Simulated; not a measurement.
Consider the substitution at a C–Al bond: `[CH3][AlH][O]C[SiH3]` + `[NH]=[Ta]([F])([F])[F]` → `C[N]=[Ta]([F])([F])[F]` + `[AlH2][O]C[SiH3]`.

Program: an electronic-structure code. Geometries: PBE0-D4/def2-TZVP. ΔE: electronic, gas phase. CCSD(T)/CBS is the MP2 limit (def2-TZVPP, def2-QZVPP) plus CCSD(T) − MP2 in def2-TZVPP, frozen cores. Functionals use def2-TZVPP. B3LYP here is the variant with VWN-RPA as its local correlation; programs differ in this. def2 core potentials past Kr. For Ta outer-core shells are correlated without core-valence functions, which leaves a few kJ/mol of doubt a bond. Each species was taken in one conformer, which may not be the lowest.

`[CH3][AlH][O]C[SiH3]`:

Cartesian coordinates in Å:
```
C -0.639 2.322 1.786
Al 0.101 0.569 1.411
O -0.518 -0.281 0.080
C -0.190 -1.521 -0.497
Si 0.576 -1.249 -2.204
H -1.054 2.367 2.798
H -1.431 2.588 1.083
H 0.135 3.094 1.733
H 1.242 -0.147 2.251
H 0.507 -2.099 0.128
H -1.096 -2.134 -0.594
H 0.942 -2.553 -2.825
H 1.804 -0.420 -2.058
H -0.379 -0.537 -3.092
```

`[NH]=[Ta]([F])([F])[F]`:

Cartesian coordinates in Å:
```
N 0.118 -0.458 1.206
Ta -0.041 0.161 -0.425
F 1.574 0.983 -0.905
F -0.415 -1.276 -1.569
F -1.445 1.404 -0.450
H 0.209 -0.814 2.143
```

`C[N]=[Ta]([F])([F])[F]`:

```xyz
9

C    -0.858   -0.383   -1.329
N    -0.110   -0.049   -0.171
Ta    0.813    0.363    1.260
F     1.062    2.227    1.263
F     2.459   -0.542    1.160
F    -0.177   -0.192    2.760
H    -0.298   -1.071   -1.971
H    -1.091    0.512   -1.914
H    -1.802   -0.865   -1.058
```

`[AlH2][O]C[SiH3]`:

Cartesian coordinates in Å:
```
Al -1.602 -1.326 -1.076
O -0.359 -0.185 -0.985
C -0.070 0.868 -0.097
Si 1.469 0.444 0.917
H -2.773 -1.250 -0.012
H -1.488 -2.384 -2.239
H 0.106 1.789 -0.666
H -0.909 1.079 0.582
H 1.775 1.541 1.877
H 1.214 -0.811 1.677
H 2.636 0.235 0.022
```

| level | ΔE (kcal/mol) |
| --- | --- |
| r2SCAN-D4 | 14.9 |
| B3LYP-D4 | 13.2 |
| ωB97X-V | 13.9 |
| B2PLYP | 13.3 |
| PBE | 13.7 |
| SCS-MP2/def2-TZVPP | 12.1 |
| CCSD/def2-TZVPP | 13.8 |
| CCSD(T)/def2-TZVPP | 13.8 |

(1) What does CCSD(T)/CBS give? (An estimate is asked.)

Largest T1 diagnostic among the species: 0.019.

Results:

(1) Computed: +14.5 kcal/mol. The listed levels differ from it by 0.4, -1.3, -0.6, -1.2, -0.8, -2.4, -0.7, -0.7 kcal/mol.

CCSD(T)/CBS has its own doubt, a few kJ/mol and more with outer-core shells, so smaller differences from it don't rank the levels.

Wall times of runs on species here (6 to 14 atoms): PBE0-D4/def2-TZVPP single point (4 runs), 1.7 to 4.9 s each; B3LYP-D4/def2-TZVPP single point (4 runs), 2.4 to 8 s each; wB97X-V/def2-TZVPP single point (4 runs), 5.5 to 14 s each; MP2/def2-QZVPP single point (4 runs), 8.5 to 36 s each; PBE0-D4/def2-TZVP vibrational analysis (3 runs), 55 s to 3.6 min each; CCSD(T)/def2-TZVPP single point (4 runs), 1.9 to 17 min each. They ran on 2 to 4 threads of Arm Neoverse V1 (where recorded). Some hosts were shared, and the program was a development build.
